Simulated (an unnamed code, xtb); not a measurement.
One start relaxed at several levels (xtb for GFN2-xTB, else the unnamed code in def2-TZVP; correlated levels with the program's default frozen cores; the unnamed code runs restricted): [SiH3]+, start shape: T-shaped.

```xyz
4

Si     0.0194    -0.2707     0.2484
H      0.4742     0.6934     1.2632
H     -0.4354    -1.2347    -0.7663
H     -0.0583     0.8120    -0.7454
```
Charge +1, spin multiplicity 1.

Bonds are judged by distance (1.2 times the sum of covalent radii, 1.32 for bridging hydrogen, 1.5 where pieces are held stiffly; atoms across a flat four-ring of two O, N, S or halogen bridges, and doubly bridged s-block atoms, are not joined).

```csv
level,first stationary point,lowering from it (kcal/mol),final structure,point group,Si–H bonds (Å),lowest mode (cm⁻¹),"rough cost (core-s, shared machine)"
GFN2-xTB,minimum,0.0,"same bonds, trigonal planar",D3h,1.465,671,-
HF,minimum,0.0,"same bonds, trigonal planar",D3h,1.455,907,2
MP2,minimum,0.0,"same bonds, trigonal planar",D3h,1.461,870,7
CCSD(T),minimum,0.0,"same bonds, trigonal planar",D3h,…,…,20
```

Problem. Estimate the withheld CCSD(T) entries.

Solution. 
- CCSD(T), Si–H bonds (Å): 1.466
- CCSD(T), lowest mode (cm⁻¹): 848
